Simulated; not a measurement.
Program: an electronic-structure code. Geometries: PBE0-D4/def2-TZVP. ΔE: electronic, gas phase. CCSD(T)/CBS adds triple-zeta CCSD(T) − MP2 to the extrapolated MP2 energy (def2 sets, frozen cores). Functionals use def2-TZVPP. For Br outer-core shells are correlated without core-valence functions, which leaves a few kJ/mol of doubt a bond. Scalar relativity is left out up to krypton. One conformer a species, not always the lowest.

`CO[Si](O)([SiH3])Br` + `C[SiH2]CC=S` → `[SiH3][SiH2]CC=S` + `CO[Si](C)(O)Br`  (redistribution)

`CO[Si](O)([SiH3])Br`:

Cartesian coordinates in Å:
```
C -1.658 0.708 1.133
O -0.777 -0.390 1.025
Si 0.693 -0.397 0.324
O 1.423 -1.807 0.681
Si 0.671 -0.142 -1.996
Br 1.849 1.322 1.192
H -1.185 1.540 1.662
H -1.983 1.056 0.147
H -2.534 0.380 1.693
H 1.519 -2.047 1.605
H -0.067 1.107 -2.322
H 2.062 -0.036 -2.503
H -0.015 -1.292 -2.642
```

`C[SiH2]CC=S`:

Z-matrix (Å, degrees):
```
C
Si 1 1.867
H 1 1.093 2 111.3
H 1 1.092 2 111.0 3 120.8
H 1 1.092 2 110.3 3 -119.7
C 2 1.907 1 111.4 3 -58.2
H 2 1.485 1 110.8 3 -177.9
H 2 1.489 1 110.6 3 60.8
C 6 1.468 2 109.5 1 -53.6
H 6 1.092 2 106.6 1 -174.6
H 6 1.095 2 106.8 1 67.4
S 9 1.616 6 126.5 2 -93.6
H 9 1.094 6 114.8 2 83.4
```

`[SiH3][SiH2]CC=S`:

```xyz
13

Si   -1.808   -0.786   -0.609
Si   -0.031    0.717   -0.863
C     0.985    0.863    0.750
C     1.607   -0.438    1.030
S     0.938   -1.646    1.868
H    -1.341   -2.193   -0.549
H    -2.584   -0.456    0.615
H    -2.699   -0.632   -1.794
H    -0.540    2.078   -1.190
H     0.877    0.284   -1.961
H     0.279    1.148    1.533
H     1.728    1.651    0.599
H     2.588   -0.590    0.571
```

`CO[Si](C)(O)Br`:

Z-matrix (Å, degrees):
```
C
O 1 1.409
H 1 1.094 2 111.2
H 1 1.095 2 111.3 3 -121.5
H 1 1.091 2 108.0 3 119.5
Si 2 1.627 1 126.9 3 55.7
O 6 1.626 2 108.2 1 -170.1
C 6 1.842 2 114.3 1 69.1
Br 6 2.242 2 107.0 1 -51.6
H 7 0.959 6 117.9 2 55.6
H 8 1.091 6 110.5 2 -178.9
H 8 1.093 6 109.8 2 61.2
H 8 1.092 6 110.8 2 -59.0
```

```
             level  ΔE (kJ/mol)  difference from CCSD(T)/CBS
         r2SCAN-D4        -19.9                         -0.4
           ωB97M-V        -20.1                         -0.6
            B2PLYP        -16.4                          3.1
               PBE        -16.0                          3.5
     HF/def2-TZVPP        -16.0                          3.5
SCS-MP2/def2-TZVPP        -18.2                          1.3
   CCSD/def2-TZVPP        -19.7                         -0.2
CCSD(T)/def2-TZVPP        -20.1                         -0.6
      HF/CBS(def2)        -15.5                          4.0
    CCSD/CBS(def2)        -19.0                          0.5
       CCSD(T)/CBS        -19.5                            0
```

Largest T1 diagnostic among the species: 0.016.

In def2-TZVPP, CCSD(T) changes the Hartree–Fock value by −4.2 kJ/mol (the triples alone add −0.5 kJ/mol) and MP2 changes it by −4.0 kJ/mol.

CCSD(T)/CBS has its own doubt, a few kJ/mol and more with outer-core shells, so smaller differences from it don't rank the levels.

Wall times of runs on species here (13 atoms): PBE0-D4/def2-TZVPP single point (4 runs), 3.7 to 6.5 s each on 2 to 4 threads, plus one NVIDIA H100 GPU for 2 of the runs; r2SCAN-D4/def2-TZVPP single point (4 runs), 5.5 to 9 s each on 2 to 4 threads, plus one NVIDIA H100 GPU for 2 of the runs; B97M-V/def2-TZVPP single point, 10 s on 4 threads; PBE0-D4/def2-TZVP relaxation (4 runs), 29 to 70 s each on 2 to 4 threads, plus one NVIDIA H100 GPU for 2 of the runs; CCSD(T)/def2-TZVPP single point (4 runs), 11 s to 6 min each on 2 to 4 threads, plus one NVIDIA H100 GPU for 2 of the runs; PBE0-D4/def2-TZVP vibrational analysis, 3.1 min on 4 threads. They ran on various AMD EPYC and Arm Neoverse processors. The hosts and some GPUs were shared, so the times are rough. The program was a development build.
